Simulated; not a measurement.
All-electron atom: Cn in [Rn] 5f14 6d9 7s2 6f1 (a chosen configuration; the ground configuration is not known). All-electron calculation, Dirac Kohn-Sham, PBE, spin-unpolarised, spherical densities, point nucleus; open shells fill j = l - 1/2 first. Program: a radial shooting solver on a logarithmic mesh with Libxc functionals.

Radial electron density D(r) = 4 pi r^2 rho(r):

```
   r/bohr * D(r) (the largest magnitude, 227, reaches the edge; | marks zero)
0.0009413 |                 *
 0.001131 |                    *
  0.00136 |                        *
 0.001635 |                            *
 0.001965 |                                *
 0.002381 |                                     *
 0.002862 |                                         *
  0.00344 |                                            *
 0.004135 |                                               *
 0.004971 |                                                *
 0.005975 |                                                *
 0.007239 |                                               *
 0.008702 |                                            *
  0.01046 |                                          *
  0.01257 |                                        *
  0.01511 |                                         *
  0.01817 |                                            *
  0.02201 |                                                *
  0.02646 |                                                     *
   0.0318 |                                                      *
  0.03823 |                                                   *
  0.04595 |                                              *
  0.05568 |                                             *
  0.06692 |                                                *
  0.08044 |                                                      *
  0.09669 |                                                      *
   0.1162 |                                               *
   0.1397 |                                       *
   0.1693 |                                       *
   0.2035 |                                           *
   0.2446 |                                       *
    0.294 |                            *
   0.3534 |                   *
   0.4248 |                 *
   0.5147 |                 *
   0.6186 |              *
   0.7436 |          *
   0.8939 |       *
    1.074 |    *
    1.302 |   *
    1.565 |  *
    1.881 | *
    2.261 |*
    2.718 *
    3.267 *
    3.958 *
    4.758 *
    5.719 *
    6.874 *
    8.263 *
    9.932 *
    12.03 *
    14.47 *
    17.39 *
     20.9 *
    25.12 *
     30.2 *
    36.59 *
```

D(r) has 6 maxima, at r = 0.00547, 0.0306, 0.0893, 0.210, 0.487, 16.6 bohr, and minima at 0.0134, 0.0539, 0.154, 0.415, 6.50 bohr, inside which lie 2.26, 10.53, 30.34, 63.65, 111.01 electrons.

Cost: the run behind this needed 0.38 s of wall time on one thread of Arm Neoverse N1. The host was shared with other jobs.
